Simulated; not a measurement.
Results of a calculation; reference values are marked as such.
Q: Ac36+, configuration [Kr] 4d10 4f7. Level of theory: Dirac Kohn-Sham, PBEsol, spin-unpolarised, spherical densities, point nucleus; open shells fill j = l - 1/2 first (a radial shooting solver on a logarithmic mesh with Libxc functionals). Some entries of the table are withheld. Estimate them.

| orbital | occ. | eigenvalue (hartree) | r(max) (bohr) | <r^2> (bohr^2) |
|---|---|---|---|---|
| 1s1/2 | 2 | -3975.733 | 0.008603 | 0.0002869 |
| 2s1/2 | 2 | -772.6562 | 0.05101 | 0.004250 |
| 2p1/2 | 2 | -745.9791 | 0.03671 | 0.002950 |
| 2p3/2 | 4 | -626.4962 | 0.04527 | 0.004119 |
| 3s1/2 | 2 | -228.3259 | 0.1436 | 0.02733 |
| 3p1/2 | 2 | -216.3041 | 0.1332 | 0.02463 |
| 3p3/2 | 4 | -188.8229 | 0.1502 | 0.03068 |
| 3d3/2 | 4 | -169.6947 | 0.1158 | (1) |
| 3d5/2 | 6 | -164.0173 | 0.1203 | (2) |
| 4s1/2 | 2 | -89.27665 | 0.3152 | 0.1202 |
| 4p1/2 | 2 | -83.91043 | 0.3108 | (3) |
| 4p3/2 | 4 | -76.14605 | 0.3414 | (4) |
| 4d3/2 | 4 | -67.60311 | 0.3270 | 0.1375 |
| 4d5/2 | 6 | -66.08083 | 0.3356 | 0.1442 |
| 4f5/2 | 6 | -55.23150 | 0.2793 | 0.1258 |
| 4f7/2 | 1 | -54.80385 | 0.2827 | 0.1285 |

A: 
(1) 3d3/2 <r^2> (bohr^2): 0.02309
(2) 3d5/2 <r^2> (bohr^2): 0.02470
(3) 4p1/2 <r^2> (bohr^2): 0.1191
(4) 4p3/2 <r^2> (bohr^2): 0.1421

The calculation behind this took 0.12 s of wall time on one thread (processor not recorded).
